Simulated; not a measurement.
PBE against PBE0 for TiF3. Each level is taken at its own relaxed geometries (where no basis is named, def2-TZVP; DFT functionals carry a dispersion term only where D3 is named).

The structure compared is the lowest at PBE0 among those that both levels reach and that pass the checks made (modes over 15 cm⁻¹, clear bonding, no singlet with degenerate open orbitals and, where defined, T1 under 0.022 for singlets or 0.03 for open shells and <S²> within 0.1 of the pure value). Its geometry at PBE0:

```xyz
4

Ti     0.0001    -0.0002    -0.0005
F     -1.4995    -0.9381     0.0523
F     -0.0057     1.6409    -0.6621
F      1.5051    -0.7027     0.6103
```
Charge 0, spin multiplicity 2.

```csv
quantity,PBE,r2SCAN,B3LYP (VWN5),PBE0
mean F–Ti bond of the doublet (Å),___,1.771,1.780,1.770
highest mode of the doublet (cm⁻¹),___,778,762,773
harmonic zero-point energy of the doublet (kcal/mol),___,3.80,3.77,3.82
```

### Question
Estimate the withheld PBE values from the levels shown.

### Answer

- mean F–Ti bond of the doublet (Å), PBE: 1.779
- highest mode of the doublet (cm⁻¹), PBE: 757
- harmonic zero-point energy of the doublet (kcal/mol), PBE: 3.71

PBE − PBE0: mean F–Ti bond of the doublet (Å) +0.009; highest mode of the doublet (cm⁻¹) -16; harmonic zero-point energy of the doublet (kcal/mol) -0.10.

Open shells are unrestricted. Only some starts were tried; other isomers or loose complexes may lie lower. Multiplicity 4 is left out (unconverged or unlike at the two levels, or too high above the lowest end found). Modes are matched by rank, not by symmetry. The multiplicity alone is fixed; the levels may sit in different spatial states. 

PBE0 is itself an approximate functional, so these are differences between two approximations. Differences are taken before rounding.
Like structures have the same bonds, angles within 12° and torsions within 30°; open shells and d-metal species must also agree within 0.045 Å and 12 % in the top mode, and such a diatomic may not be both longer by over 0.015 Å and stiffer by over 3 % at one level, to screen out the grossest mismatches of electronic state.
Bonds are judged by distance (1.2 times the sum of covalent radii, 1.32 for bridging hydrogen, 1.5 where pieces are held stiffly; atoms across a flat four-ring of two O, N, S or halogen bridges, and doubly bridged s-block atoms, are not joined).
